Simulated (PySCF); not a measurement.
r2SCAN0 on Ra⁻ (radium, charge -1), [Rn] 6d1 7s2, 2D determinant. Calculation: PySCF 2.14, in aug-cc-pVDZ-X2C; scalar relativity by spin-free X2C-1e.

```
cycle= 1 E= -24978.2150882174  delta_E= -0.00539  |g|= 0.0205  |ddm|= 0.96
cycle= 2 E= -24978.2162899644  delta_E= -0.0012  |g|= 0.00975  |ddm|= 0.734
cycle= 3 E= -24978.2167512468  delta_E= -0.000461  |g|= 0.00444  |ddm|= 0.161
cycle= 4 E= -24978.2171099323  delta_E= -0.000359  |g|= 0.00186  |ddm|= 0.269
cycle= 5 E= -24978.2172030754  delta_E= -9.31e-05  |g|= 0.00127  |ddm|= 0.0769
cycle= 6 E= -24978.2172370546  delta_E= -3.4e-05  |g|= 0.00056  |ddm|= 0.0618
cycle= 7 E= -24978.2172409117  delta_E= -3.86e-06  |g|= 0.000132  |ddm|= 0.0198
cycle= 8 E= -24978.2172412263  delta_E= -3.15e-07  |g|= 3.35e-05  |ddm|= 0.00479
cycle= 9 E= -24978.2172412423  delta_E= -1.6e-08  |g|= 8.32e-06  |ddm|= 0.00184
cycle= 10 E= -24978.2172412433  delta_E= -1.01e-09  |g|= 7.74e-07  |ddm|= 0.000584
cycle= 11 E= -24978.2172412434  delta_E= -2.91e-11  |g|= 2.26e-07  |ddm|= 3.4e-05
converged SCF energy = -24978.2172412434  <S^2> = 0.78718042  2S+1 = 2.0368411
```

Highest occupied orbital energy: 1.059 eV; ⟨L²⟩ = 6.12; populations by l: s 13.98, p 30.00, d 31.02, f 14.00.

Problem. Can this result be used?

Solution. With care. The run converged. Spin-orbit coupling, absent here, splits the open shell strongly. The configuration of this anion was assumed by filling the next shell in order. It is not the known or likely ground configuration (Ca⁻, Sr⁻ and Ba⁻, for instance, bind a p electron), so these values are not the electron affinity of the element. At r2SCAN0 the highest occupied level has a positive energy, so only the finite basis holds that electron.
